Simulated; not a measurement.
Species: Og. Configuration: [Rn] 5f14 6d10 7s2 7p6 (a chosen configuration; the ground configuration is not known). Method: scalar-relativistic Kohn-Sham, Wu-Cohen GGA, spin-polarised, spherical densities, finite nucleus; Fermi nuclear charge, rms radius 6.14 fm (estimated from 0.836 A^(1/3) + 0.57 fm); computed with a radial shooting solver on a logarithmic mesh with Libxc functionals.

Radial electron density D(r) = 4 pi r^2 rho(r):

```
   r/bohr * D(r) (the largest magnitude, 250, reaches the edge; | marks zero)
 0.001509 |                            *
 0.002062 |                                  *
 0.002817 |                                       *
 0.003879 |                                          *
 0.005299 |                                         *
 0.007298 |                                      *
  0.00997 |                                  *
  0.01362 |                                    *
  0.01876 |                                             *
  0.02562 |                                                      *
  0.03529 |                                                   *
  0.04821 |                                           *
  0.06586 |                                                 *
   0.0907 |                                                      *
   0.1239 |                                        *
   0.1706 |                                         *
   0.2331 |                                      *
   0.3185 |                    *
   0.4386 |                   *
   0.5992 |              *
   0.8251 |       *
    1.127 |    *
     1.54 | *
    2.121 |*
    2.897 |*
     3.99 *
    5.451 *
    7.447 *
```

D(r) has 5 maxima, at r = 0.00434, 0.0282, 0.0837, 0.195, 0.446 bohr, and minima at 0.0110, 0.0506, 0.142, 0.365 bohr, inside which lie 1.76, 10.38, 30.18, 62.70 electrons.

The calculation behind this took 0.43 s of wall time on one thread (processor not recorded).
